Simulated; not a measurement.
Cost and result up the ladder for Cu(CNMe)(OH) (C2H4CuNO) (9 atoms). Total charge 0; singlet. Geometry: PBE0-D4/def2-SVP.

```xyz
9

C     0.359   -0.032   -0.087
C    -2.067    0.777    0.190
Cu    2.056   -0.619   -0.270
N    -0.743    0.333    0.040
O     3.740   -1.144   -0.481
H    -2.213    1.719   -0.358
H    -2.290    0.945    1.254
H    -2.764    0.023   -0.205
H     3.922   -2.002   -0.085
```

The program on 2 threads of Intel Xeon 6975P-C on a shared host. Times are rough, and most runs start from the orbitals of an earlier one. PBE0-D4/def2-TZVP serves as the yardstick here, not as an exact answer. Differences are given only for rows in sets of like size (and for xTB, whose basis is part of the method), since another set adds its own error. Binding counts from free atoms at the same level (C triplet, Cu doublet, N quartet, O triplet, H doublet; other spins of the atoms weren't run), without zero-point energy or a counterpoise term.

LC-ωPBE has ω = 0.4 bohr⁻¹. B3LYP takes the VWN-RPA correlation. Correlated methods freeze 13 core orbitals. The rows differ in basis, and correlated rows in double-zeta sets carry the largest basis error. No other spin state of charge 0 was run. Another isomer (singlet) lies 0.50 eV lower at PBE0-D4/def2-TZVP; other spin states weren't run for this one.

Correlated methods converge slowly with the basis, most of all in double-zeta sets.

```json
{"level": "PBE-D4/def2-SVP", "functions": "107", "wall time": "0.9 s", "binding energy per atom (eV)": "4.18", "difference from PBE0-D4/def2-TZVP (eV)": "–", "remarks": "–"}
{"level": "PBE0-D4/def2-SVP", "functions": "107", "wall time": "1.2 s", "binding energy per atom (eV)": "3.99", "difference from PBE0-D4/def2-TZVP (eV)": "–", "remarks": "–"}
{"level": "PBE-D4/def2-TZVP (with forces)", "functions": "193", "wall time": "1.9 s", "binding energy per atom (eV)": "4.12", "difference from PBE0-D4/def2-TZVP (eV)": "0.18", "remarks": "–"}
{"level": "LC-ωPBE/def2-TZVP", "functions": "193", "wall time": "2.1 s", "binding energy per atom (eV)": "3.95", "difference from PBE0-D4/def2-TZVP (eV)": "0.01", "remarks": "–"}
{"level": "B3LYP-D4/def2-TZVP", "functions": "193", "wall time": "2.2 s", "binding energy per atom (eV)": "3.94", "difference from PBE0-D4/def2-TZVP (eV)": "0.00", "remarks": "–"}
{"level": "MP2/def2-TZVP", "functions": "193", "wall time": "2.2 s", "binding energy per atom (eV)": "3.95", "difference from PBE0-D4/def2-TZVP (eV)": "0.01", "remarks": "test for broken spin undecided"}
{"level": "PBE0-D4/def2-TZVP", "functions": "193", "wall time": "2.3 s", "binding energy per atom (eV)": "3.94", "difference from PBE0-D4/def2-TZVP (eV)": "0.00", "remarks": "–"}
{"level": "r2SCAN-D4/def2-TZVP", "functions": "193", "wall time": "2.7 s", "binding energy per atom (eV)": "3.99", "difference from PBE0-D4/def2-TZVP (eV)": "0.05", "remarks": "–"}
{"level": "B97M-V/def2-TZVP", "functions": "193", "wall time": "6.5 s", "binding energy per atom (eV)": "3.95", "difference from PBE0-D4/def2-TZVP (eV)": "0.01", "remarks": "–"}
{"level": "CCSD(T)/def2-SVP", "functions": "107", "wall time": "6.5 s", "binding energy per atom (eV)": "3.72", "difference from PBE0-D4/def2-TZVP (eV)": "–", "remarks": "–"}
```
